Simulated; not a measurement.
Consider the formal exchange of groups at the Se–C bond: `C[Se]C#N` + `[CH3][AlH2]` → `[CH3][AlH][Se]C` + `C#N`.

Program: an electronic-structure code. Geometries: PBE0-D4/def2-TZVP. ΔE: electronic, gas phase. CCSD(T)/CBS is the MP2 limit (def2-TZVPP, def2-QZVPP) plus CCSD(T) − MP2 in def2-TZVPP, frozen cores. This one scheme is used for every species. Functionals use def2-TZVPP. B3LYP here is the variant with VWN-RPA as its local correlation; programs differ in this. For Se outer-core shells are correlated without core-valence functions, which leaves a few kJ/mol of doubt a bond. Scalar relativity is left out up to krypton. One conformer a species, not always the lowest.

`C[Se]C#N`:

```xyz
7

C     0.530    0.803   -0.348
Se   -1.178   -0.079   -0.667
C    -0.966   -1.400    0.580
N    -0.855   -2.244    1.361
H     0.571    1.162    0.677
H     0.554    1.643   -1.042
H     1.344    0.116   -0.562
```

`[CH3][AlH2]`:

```xyz
7

C    -0.343   -0.631    0.535
Al    0.413    0.720   -0.651
H     0.406   -1.342    0.892
H    -0.763   -0.144    1.424
H    -1.159   -1.189    0.068
H     1.934    1.163   -0.511
H    -0.489    1.422   -1.757
```

`[CH3][AlH][Se]C`:

```xyz
11

C    -0.696    0.360   -1.560
Al   -1.537   -0.025    0.157
Se   -0.258   -0.446    2.035
C     1.545   -0.316    1.267
H    -0.529    1.437   -1.667
H     0.273   -0.131   -1.674
H    -1.336    0.052   -2.391
H    -3.104   -0.048    0.395
H     1.650    0.594    0.682
H     2.239   -0.290    2.105
H     1.753   -1.188    0.651
```

`C#N`:

```xyz
3

C     0.000    0.005    0.025
N     0.024   -0.219   -1.098
H    -0.024    0.215    1.073
```

```tsv
level	ΔE (kJ/mol)	difference from CCSD(T)/CBS
PBE-D4	-138.6	14.5
B97M-V	-128.7	24.4
PBE0-D4	-145.3	7.8
r2SCANh-D4	-147.4	5.7
ωB97M-V	-146.4	6.7
revPBE	-133.6	19.5
r2SCAN	-144.5	8.6
PBE0	-142.8	10.3
B3LYP	-138.3	14.8
r2SCANh	-146.5	6.6
CAM-B3LYP	-139.7	13.4
LC-ωPBE	-142.6	10.5
CCSD/def2-SVP	-152.0	1.1
SCS-MP2/def2-TZVPP	-143.4	9.7
SCS-MP2/def2-QZVPP	-146.6	6.5
HF/CBS(def2)	-147.9	5.2
CCSD(T)/CBS	-153.1	0
```

Largest T1 diagnostic among the species: 0.014.

The D4 term adds −3.8 kJ/mol with B3LYP and −2.4 kJ/mol with PBE0; it sums over pairs of atoms, weighted by their polarisabilities, and B3LYP, whose exchange is more repulsive, gets the larger term. At CCSD(T), def2-SVP lies +3.2 kJ/mol from the extrapolated value and def2-TZVPP +6.3 kJ/mol.

CCSD(T)/CBS has its own doubt, a few kJ/mol and more with outer-core shells, so smaller differences from it don't rank the levels.

Wall times of runs on species here (3 to 11 atoms): PBE-D4/def2-TZVPP single point (4 runs), 0.35 to 3.7 s each on 2 to 4 threads; CCSD(T)/def2-SVP single point (4 runs), 0.25 to 7 s each on 2 to 4 threads; r2SCANh-D4/def2-TZVPP single point (4 runs), 0.65 to 7 s each on 2 to 4 threads; PBE0-D4/def2-TZVP relaxation (4 runs), 1.3 s to 1.9 min each on 2 to 4 threads; CCSD(T)/def2-TZVPP single point (4 runs), 0.6 s to 3.1 min each on 2 to 4 threads; CCSD(T)/def2-QZVPP single point (2 runs), 3.6 s to 6.2 min each on 2 threads. They ran on Arm Neoverse V1 or Arm Neoverse V2 (where recorded). Some hosts were shared, and the program was a development build.
